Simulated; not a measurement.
The numbers below are computed, except where a source is named.
Ac66+, configuration [Ar] 3d5.

Level of theory: Dirac Kohn-Sham, relativistic LDA (MacDonald-Vosko exchange, VWN5 correlation), spin-unpolarised, spherical densities, finite nucleus; open shells fill j = l - 1/2 first; Fermi nuclear charge, rms radius 5.6697 fm (a radial shooting solver on a logarithmic mesh with Libxc functionals).

Energy parts (hartree):
| part | energy |
|---|---|
| total | -21195.1871 |
| kinetic | 26123.3890 |
| electron-nucleus | -49766.4495 |
| Hartree | 2646.4847 |
| exchange-correlation | -198.6114 |

Orbitals (lengths in bohr, moments of r in powers of bohr; <r^-3> diverges for s and p1/2):
orbital  occ.  eigenvalue (hartree)      <r^2>  <r^-3>
1s1/2       2             -4072.000  0.0002901       -
2s1/2       2             -893.1584   0.004251       -
2p1/2       2             -868.9760   0.002944       -
2p3/2       4             -750.1915   0.004080   31380
3s1/2       2             -337.0560    0.02554       -
3p1/2       2             -327.0645    0.02275       -
3p3/2       4             -297.0374    0.02779    8579
3d3/2       4             -282.5091    0.02038    1546
3d5/2       1             -276.0006    0.02169    1217

The highest occupied level is 3d5/2 at -7510.4 eV. The density falls to 0.001 e/bohr^3 at r = 0.50 bohr. The electron density at the nucleus is 4.729e+06 e/bohr^3. Summed over all electrons, <r^2> = 0.3422 bohr^2, which gives a Langevin (diamagnetic) susceptibility term of -0.271 x 10^-6 cm^3/mol.

Cost: the run behind this took 0.06 s on one thread (processor not recorded).
